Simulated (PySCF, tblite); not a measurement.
Isomers of C4H5N3S. Calculated harmonic vibrations of the isolated species, GFN2-xTB (tblite), most abundant isotopes, no scaling. Errors from tens to a few hundred cm⁻¹ against measured bands are possible. One conformer each.

Electronic energies: PBE0/pcSseg-1 single points on the GFN2-xTB geometries (PySCF, gas phase).

| SMILES | electronic energy, lowest = 0 (kcal/mol) |
| --- | --- |
| CSc1cncnn1 | 2.3 |
| CSc1cnnnc1 | 21.4 |
| CSc1cnncn1 | 0.0 |
| CSc1ccnnn1 | 17.7 |

Problem. How do GFN2-xTB zero-point energies change the relative energies?

Solution. 
| SMILES | ZPE (kcal/mol) | of it from modes above 1550 cm⁻¹ | electronic (kcal/mol) | with ZPE, lowest = 0 (kcal/mol) | lowest mode (cm⁻¹) | rings |
| --- | --- | --- | --- | --- | --- | --- |
| CSc1cnncn1 | 56.1 | 21.9 | 0.0 | 0.0 | 76 | 1 |
| CSc1cncnn1 | 56.0 | 21.9 | 2.3 | 2.2 | 82 | 1 |
| CSc1ccnnn1 | 55.9 | 21.9 | 17.7 | 17.5 | 83 | 1 |
| CSc1cnnnc1 | 56.0 | 21.8 | 21.4 | 21.3 | 63 | 1 |

The zero-point energies span 0.2 kcal/mol, from `CSc1ccnnn1` to `CSc1cnncn1`. The order is unchanged.

Problem. And how do the electronic energies of GFN2-xTB itself compare?

Solution. `CSc1cnncn1` 0.0; `CSc1cncnn1` 1.6; `CSc1ccnnn1` 14.0; `CSc1cnnnc1` 17.5 kcal/mol, lowest = 0. Against the energies above, taken from the same isomer `CSc1cnncn1`, the largest difference is 3.9 kcal/mol.

Problem. What do entropy and thermal enthalpy add at 298.15 K and 1 bar (rigid rotor, harmonic oscillator, one conformer each)?

Solution. 
```tsv
SMILES	point group	symmetry number	S (cal/(mol K))	H − H(0) (kcal/mol)	ZPE + H − H(0) − TS (kcal/mol)
CSc1cnncn1	Cs	1	88.7	5.53	35.2
CSc1cncnn1	Cs	1	88.5	5.53	35.2
CSc1ccnnn1	Cs	1	88.3	5.52	35.0
CSc1cnnnc1	Cs	1	87.7	5.44	35.3
```

Wall-clock times with 13 atoms in the input, where recorded: PBE0/pcSseg-1 NMR shielding in PySCF (4 runs), 22 to 53 s each. They ran on one thread of Arm Neoverse V1 or Intel Xeon Platinum 8488C (where recorded). The times give a sense of scale. Some hosts were shared with other jobs.
